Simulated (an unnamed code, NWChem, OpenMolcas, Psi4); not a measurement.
**How methods differ on CH2NOSn (SMILES O=C=[N][SnH2])**

The species is CH2NOSn (6 atoms), meant as a doublet with charge 0. SMILES: `O=C=[N][SnH2]`. Geometry: relaxed at PBE0-D4/def2-TZVP.

```xyz
6

O     1.5703   -2.1298    1.2274
C     1.0694   -1.2013    0.7247
N     0.6086   -0.2173    0.2157
Sn   -1.0685    0.5264   -0.6496
H    -0.4746    1.2991   -2.0671
H    -1.6631    1.6590    0.5026
```

Each level gives the energy change with the Sn4–H5 bond stretched from 1.720 to 2.236 Å (eV). The values are calculated.

| level | kind | program | value (eV) | less CCSD(T)/def2-SVP | CPU time (all runs) |
| --- | --- | --- | --- | --- | --- |
| USVWN5/def2-SVP (core potential) | LDA | Psi4 | 0.75 | -0.13 | - |
| U-r2SCAN/def2-SVP (core potential) | meta-GGA | Psi4 | 0.81 | -0.07 | - |
| UPBE0/def2-SVP (core potential) | global hybrid | NWChem | 0.85 | -0.03 | - |
| UB3LYP/def2-SVP (core potential) | global hybrid | unnamed code | 0.76 | -0.12 | 24 s |
| U-wB97X/def2-SVP (core potential) | range-separated hybrid | unnamed code | 0.89 | +0.01 | 96 s |
| UB2PLYP/def2-SVP (core potential) | double hybrid | unnamed code | 0.87 | -0.01 | 30 s |
| ROCCSD(T)/def2-SVP (core potential) | coupled cluster or CI | OpenMolcas | 0.88 | 0.00 | - |
| UCCSD(T)/def2-SVP (core potential) | coupled cluster or CI | unnamed code | 0.89 | +0.01 | 2.8 min |

ROCCSD(T)/def2-SVP (core potential) is the highest level here, not the true value. The first shape isn't each level's own minimum. The values span 0.75 to 0.89 eV. Spin contamination of the reference (⟨S²⟩ at least 0.1 too high) touches UCCSD(T)/def2-SVP (up to 0.11 too high). In the correlated wave-function rows the outer d shell of Sn is correlated, in sets not made for it. Times are those of the runs behind each value, whatever else they computed, on shared processors of several kinds: orders of magnitude only.

Hardware for the timed run behind this: one thread of Intel Xeon 6975P-C (Granite Rapids). The host was shared with other jobs.
